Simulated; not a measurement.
Results of a calculation; reference values are marked as such.
Neutral actinium inside a hard spherical wall (all orbitals vanish at R), configuration held at [Rn] 6d1 7s2 and not refilled when levels cross. Code: a radial shooting solver on a logarithmic mesh with Libxc functionals. Model: scalar-relativistic Kohn-Sham, LDA (Slater exchange, Perdew-Wang correlation), spin-polarised, spherical densities, finite nucleus; open shells are filled with parallel spins first (spin-orbit coupling, left out, can overturn this in heavy ions); Fermi nuclear charge, rms radius 5.6697 fm. Eigenvalues in eV for spin up, with the zero of energy where the potential of the charges vanishes at infinity; a dash marks a level that is unbound or too diffuse for the functional's potential to be trusted. A positive occupied level is held by the wall or, in an anion where self-interaction has pushed it up, behind a barrier. The pressure on the wall is -dE/dV.

R (bohr),E (hartree),kinetic (hartree),e(6s),e(6p),e(7s),e(6d),"e(7p, empty)","e(7d, empty)",pressure (GPa)
free,-25678.4627,29766.411,-40.818,-20.363,-4.221,-2.536,-1.322,-,0
20,-25678.4627,29766.411,-40.818,-20.363,-4.221,-2.536,-1.321,0.636,< 0.0001
15,-25678.4627,29766.412,-40.815,-20.360,-4.218,-2.533,-1.306,1.075,0.000262
8,-25678.4377,29766.585,-39.950,-19.536,-3.469,-1.787,0.263,6.265,0.871
6,-25678.2928,29767.293,-37.840,-17.584,-0.788,0.320,4.868,15.441,10.9
5,-25677.9902,29768.608,-35.395,-15.355,3.649,3.243,11.835,26.893,47.6
3.5,-25675.4908,29778.805,-25.010,-4.779,31.205,18.908,49.259,78.052,803
3,-25672.1850,29791.167,-16.025,5.869,60.450,34.831,85.333,122.76,2580
2,-25639.6122,29900.184,50.600,90.828,266.26,150.69,320.57,389.76,48700
1.5,-25549.9646,30170.785,220.46,294.59,674.48,389.78,764.02,859.35,358000

Run times: 10 timed runs behind this needed 0.21 to 0.23 s of wall time each (median 0.22 s), on one thread (processor not recorded).
